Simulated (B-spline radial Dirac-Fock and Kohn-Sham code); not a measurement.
# Widths and yields of inner-shell holes in Md⁵⁺

System: Md⁵⁺, 1s2 2s2 2p6 3s2 3p6 3d10 4s2 4p6 4d10 4f14 5s2 5p6 5d10 5f10 6s2 6p6.

Model: one-electron (LDA, Dirac) transition rates at Dirac-Fock energies. Program: a radial atomic solver.

Partial widths are in eV. Coster-Kronig decay leaves a hole in the same principal shell; its rates are the weakest part of the model, often 1.5 to 2.5 times too large and more for N holes. Holes without an open Auger channel, or with an unreliable SCF state, are not listed.

```
hole  radiative  Auger  Coster-Kronig  total  fluorescence yield  lifetime (fs)
   K        132   2.48              0    134               0.982        0.00491
  L1       4.01   2.38           11.3   17.7               0.227         0.0372
  L2       6.75   3.17           2.65   12.6               0.537         0.0524
  L3       5.53   5.11              0   10.6               0.520         0.0618
  M1      0.211   1.89           18.1   20.2              0.0104         0.0326
  M2      0.218   1.98           13.8   16.0              0.0136         0.0410
  M3      0.246   3.00           9.02   12.3              0.0201         0.0536
  M4      0.339   4.14          0.467   4.95              0.0686          0.133
  M5      0.309   4.48              0   4.79              0.0646          0.137
  N1     0.0149  0.629           12.1   12.7             0.00117         0.0517
  N2     0.0174  0.676           9.43   10.1             0.00172         0.0650
  N3     0.0117  0.791           7.49   8.30             0.00141         0.0793
  N4    0.00812  0.927           4.56   5.49             0.00148          0.120
  N5    0.00629   1.05           4.99   6.04             0.00104          0.109
  N6   0.000290  0.756              0  0.756            0.000384          0.870
  N7   0.000256  0.881              0  0.882            0.000290          0.747
```

Values without a named source are computed, but for edge energies of neutral atoms, which are taken from tables.
